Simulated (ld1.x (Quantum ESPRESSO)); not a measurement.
Varying the TM potential for uranium

Base potential:

ld1.x (Quantum ESPRESSO) 7.5 input, shortened:

```
&input
   title='U', zed=92., rel=1, dft='PBE', iswitch=3,
   config='[Rn] 5f3 6d2 7s1 7p0'
 /
 &inputp
   pseudotype=2, tm=.true., lloc=0,
   nlcc=.true., rcore=1.30
 /
4
6P  2  1   6.00   0.00  2.90  2.90  0.0
5D  3  2  10.00   0.00  1.45  1.45  0.0
5F  4  3   3.00   0.00  1.75  1.75  0.0
6S  1  0   2.00   0.00  2.00  2.00  0.0
 &test
   configts(1)='5d10 5f3 6s2 6p6 6d2 7s1 7p0'
 /
```

Occupied shells without a wave of their own: 6d, 7s. They enter only through the test configuration that unscreens the potential, and ld1.x also counts them in the model core charge.

All-electron outer shells of the reference configuration (PBE, scalar-relativistic, ld1.x):

```
shell  level (eV)  outermost node (bohr)  outermost maximum (bohr)
   5s     -309.51                   0.37                      0.63
   5p     -206.43                   0.41                      0.71
   5d      -98.17                   0.43                      0.80
   6s      -47.00                   0.78                      1.35
   6p      -22.46                   0.89                      1.61
   7s       -3.91                   1.75                      3.50
   5f       -2.55                   0.44                      1.05
   6d       -1.87                   1.07                      2.44
   7p       -1.03                   2.23                      5.16
```

Cutoffs, loose and tight: the cutoffs (Ry, on a coarse ladder) from which the occupation-weighted sum of valence levels, in a spherical-Bessel basis at the reference potential, stays within 10 and 1 mRy of its value at 400 Ry. They do not see the model core or the augmentation charge, which bear on the density cutoff. Test errors are all-electron minus pseudo excitation energies from the reference, over the configurations 5d10 5f3 6s2 6p6 6d1 7s2 7p0; 5d10 5f3 6s2 6p6 6d1 7s1 7p0; 5d10 5f3 6s2 6p6 6d1 7s0 7p0; 5d10 5f3 6s1 6p6 6d1 7s2 7p0; 5d10 5f4 6s2 6p6 6d1 7s0 7p0; 5d10 5f3 6s2 6p6 6d1 7s1.5 7p0; 5d9 5f3 6s2 6p6 6d1 7s2 7p0. A dash means not determined; rows that change the core or the reference have their own tests.

With those shells counted twice in exchange and correlation these files are broken, and their errors move erratically; no question is asked of them.

```tsv
change	outcome	cutoff, loose	cutoff, tight	bound ghosts	largest test error (meV)
base	generated, misses its reference levels by 0.44 eV	100 Ry	160 Ry	none	+1622
wave 5d (bound): rc 1.45 bohr becomes 5d (bound): rc 0.94 bohr	generated, misses its reference levels by 0.44 eV	160 Ry	260 Ry	none	+1651
wave 5d (bound): rc 1.45 bohr becomes 5d (bound): rc 1.12 bohr	generated, misses its reference levels by 0.44 eV	140 Ry	160 Ry	none	+1643
wave 5d (bound): rc 1.45 bohr becomes 5d (bound): rc 1.26 bohr	generated, misses its reference levels by 0.44 eV	100 Ry	160 Ry	none	+1628
wave 5d (bound): rc 1.45 bohr becomes 5d (bound): rc 1.36 bohr	generated, misses its reference levels by 0.44 eV	100 Ry	160 Ry	none	+1620
wave 5d (bound): rc 1.45 bohr becomes 5d (bound): rc 1.58 bohr	generated, misses its reference levels by 0.44 eV	100 Ry	160 Ry	none	+1644
wave 5d (bound): rc 1.45 bohr becomes 5d (bound): rc 1.72 bohr	generated, misses its reference levels by 0.44 eV	90 Ry	160 Ry	none	+1727
wave 5d (bound): rc 1.45 bohr becomes 5d (bound): rc 1.90 bohr	generated, misses its reference levels by 0.44 eV	100 Ry	140 Ry	none	+1906
wave 5d (bound): rc 1.45 bohr becomes 5d (bound): rc 2.06 bohr	generated, misses its reference levels by 0.44 eV	100 Ry	140 Ry	none	+2125
wave 5d (bound): rc 1.45 bohr becomes 5d (bound): rc 2.16 bohr	generated, misses its reference levels by 0.49 eV	100 Ry	120 Ry	none	+2318
```

Reading the sweep of the d radius (base included, trends over the rows without a ghost): The loose cutoff is not monotonic: lowest 90 Ry at 1.72 bohr, highest 160 Ry at 0.94 bohr. The median size of the test errors (rows with all tests solved) rises from 618.0 meV at 0.94 to 885.0 meV at 2.16 bohr. More of the atom is replaced by a form fitted at one configuration, so other configurations suffer as the radius grows.

Cost: 10 timed runs behind this took 2.1 to 2.2 s of wall time each (median 2.1 s), on one thread (processor not recorded).
